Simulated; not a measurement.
The numbers below are computed, except where a source is named.
Species: Gd2+. Configuration: [Xe] 4f7 5d1.

Level of theory: scalar-relativistic Kohn-Sham, HCTH/407, spin-polarised, spherical densities, point nucleus; open shells are filled with parallel spins first (spin-orbit coupling, left out, can overturn this in heavy ions) (a radial shooting solver on a logarithmic mesh with Libxc functionals).

Energy parts (eV):
total: -306878.53
kinetic: 329509.12
electron-nucleus: -747740.89
Hartree: 118312.45
exchange-correlation: -6959.21

Orbitals (lengths in bohr, moments of r in powers of bohr; r(max) is where P^2 peaks):
| orbital | occ. | eigenvalue (eV) | r(max) |
|---|---|---|---|
| 1s up | 1 | -50104.53 | 0.01392 |
| 1s down | 1 | -50104.53 | 0.01392 |
| 2s up | 1 | -8292.430 | 0.07902 |
| 2s down | 1 | -8292.300 | 0.07902 |
| 2p up | 3 | -7384.112 | 0.06394 |
| 2p down | 3 | -7384.018 | 0.06394 |
| 3s up | 1 | -1851.152 | 0.2243 |
| 3s down | 1 | -1848.090 | 0.2242 |
| 3p up | 3 | -1569.604 | 0.2200 |
| 3p down | 3 | -1566.546 | 0.2199 |
| 3d up | 5 | -1197.715 | 0.1799 |
| 3d down | 5 | -1195.353 | 0.1797 |
| 4s up | 1 | -386.5871 | 0.5154 |
| 4s down | 1 | -379.6725 | 0.5153 |
| 4p up | 3 | -293.6758 | 0.5379 |
| 4p down | 3 | -286.7946 | 0.5376 |
| 4d up | 5 | -165.0885 | 0.5583 |
| 4d down | 5 | -158.1921 | 0.5579 |
| 5s up | 1 | -65.3986 | 1.189 |
| 5s down | 1 | -61.3004 | 1.206 |
| 5p up | 3 | -42.4631 | 1.343 |
| 5p down | 3 | -39.3082 | 1.369 |
| 4f up | 7 | -25.5072 | 0.5645 |
| 4f down | 0 | -19.1588 | 0.5674 |
| 5d up | 1 | -15.7205 | 1.827 |
| 5d down | 0 | -14.6776 | 1.929 |

The highest occupied level is 5d up at -15.720 eV. The configuration is held as typed, so some empty levels lie below it. Spin moment in Bohr magnetons: 8. The density falls to 0.001 e/bohr^3 at r = 3.65 bohr. For comparison, the ionisation energy in NIST's Atomic Spectra Database is 20.54 eV (semi-empirical). In exact Kohn-Sham theory the highest level is minus the ionisation energy, but local and semilocal functionals leave it too shallow, through self-interaction and a potential that decays too fast; potentials with the right tail come closer.

Cost: the calculation behind this needed 0.29 s of wall time on one thread (processor not recorded).
